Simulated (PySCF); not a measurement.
C7H13FO2.
Structure used (PBE0-D3(BJ)/def2-SVP), in Å, numbered top down from 1:
```xyz
23
C7H13FO2 angstrom
C     -2.0735   -1.2091    0.3144
O     -1.6532   -0.1534   -0.4951
C     -0.5971    0.6054    0.0488
O     -0.5128    1.7890   -0.6552
C     -1.6411    2.6119   -0.5313
C      0.7137   -0.1212   -0.0952
C      1.1979   -0.3167   -1.4959
C      1.3636   -0.5865    0.9771
C      2.6492   -1.3465    1.0163
F      0.8507   -0.3784    2.2077
H     -1.2770   -1.9624    0.4678
H     -2.9226   -1.6945   -0.1860
H     -2.4029   -0.8580    1.3120
H     -0.8179    0.8004    1.1207
H     -1.8347    2.8704    0.5280
H     -1.4344    3.5365   -1.0867
H     -2.5433    2.1322   -0.9436
H      0.3836   -0.7300   -2.1112
H      2.0612   -0.9921   -1.5591
H      1.4730    0.6518   -1.9418
H      3.4739   -0.7734    0.5665
H      2.9102   -1.5629    2.0602
H      2.5749   -2.3026    0.4755
```

All values: PBE0/pcSseg-1 (PySCF, non-relativistic), on one gas-phase PBE0-D3(BJ)/def2-SVP geometry that isn't relaxed in the solvent. The solvent is an IEF-PCM continuum (cavity from Bondi-type radii × 1.2). Only the electrostatic response of the medium enters.

| run | E − E(gas) (kcal/mol) | HOMO (eV) | HOMO–LUMO gap (eV) | dipole (D) |
| --- | --- | --- | --- | --- |
| gas | 0.00 | -6.81 | 7.29 | 1.12 |
| P | -5.10 | -6.87 | 7.33 | 1.61 |
| Q | -1.96 | -6.81 | 7.31 | 1.28 |

Problem. The runs were made in acetonitrile and cyclohexane. Which run belongs to which solvent?

Solution. P = acetonitrile, Q = cyclohexane. The dielectric constants are 2.017 (cyclohexane), 35.69 (acetonitrile), and the energy falls further as ε rises. In this model the ground state sees the solvent through ε alone.

Problem. How constant is the ratio of the lowering to (ε − 1)/(2ε + 1)?

Solution. 
| solvent | (ε − 1)/(2ε + 1) | E − E(gas) (kcal/mol) | ratio (kcal/mol) | polarisation term (kcal/mol) |
| --- | --- | --- | --- | --- |
| cyclohexane | 0.202 | -1.96 | -9.7 | -2.06 |
| acetonitrile | 0.479 | -5.10 | -10.6 | -5.83 |

The ratio changes by +9.4 % in size from cyclohexane to acetonitrile. The polarisation term is half the interaction of the solute with the induced surface charges.

Run times: 3 timed runs behind this (PBE0/pcSseg-1 NMR shielding; inputs of 23 atoms) needed 68 to 89 s of wall time each, on one thread of Arm Neoverse V1. The hosts were shared with other jobs.
